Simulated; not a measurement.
Lv, configuration [Rn] 5f14 6d10 7s2 7p4 (a chosen configuration; the ground configuration is not known). All-electron calculation, scalar-relativistic Kohn-Sham, revPBE, spin-polarised, spherical densities, point nucleus; open shells are filled with parallel spins first (spin-orbit coupling, left out, can overturn this in heavy ions). Program: a radial shooting solver on a logarithmic mesh with Libxc functionals.

Local quantities along the radius. ELF = 1/(1 + alpha^2) is the electron localisation function; alpha = (tau - tau_W)/tau_unif compares the Pauli kinetic energy density with that of the uniform gas (summed over spins). tau is taken from the large components.

```
   r/bohr * ELF (the largest magnitude, 1, reaches the edge; | marks zero)
0.0005966 |                                                      *
0.0008216 |                                                      *
 0.001131 |                                                      *
 0.001558 |                                                      *
 0.002146 |                                                      *
 0.002955 |                                                      *
  0.00407 |                                                     *
 0.005604 |                                                 *
 0.007718 |                                     *
  0.01063 |                    *
  0.01464 |                   *
  0.02016 |                                  *
  0.02776 |                                         *
  0.03823 |                                *
  0.05264 |                  *
   0.0725 |                               *
  0.09984 |                                   *
   0.1375 |                  *
   0.1893 |                                 *
   0.2607 |                                 *
   0.3591 |                *
   0.4945 |                                   *
    0.681 |                          *
   0.9378 |                          *
    1.291 |                              *
    1.779 |                         *
    2.449 |                         *
    3.373 |                             *
    4.645 |                    *
    6.397 |   *
    8.809 *
```

On this mesh the ELF has minima near r = 0.012, 0.053, 0.14, 0.36, 0.80, 2.1 bohr, which separate the shells, and maxima near 0.028 (0.76), 0.085 (0.69), 0.22 (0.70), 0.49 (0.65), 1.3 (0.56), 3.4 (0.54).

Time and hardware: the calculation behind this needed 0.58 s (wall time) on one thread of Arm Neoverse N1. The host was shared, so the time is rough.
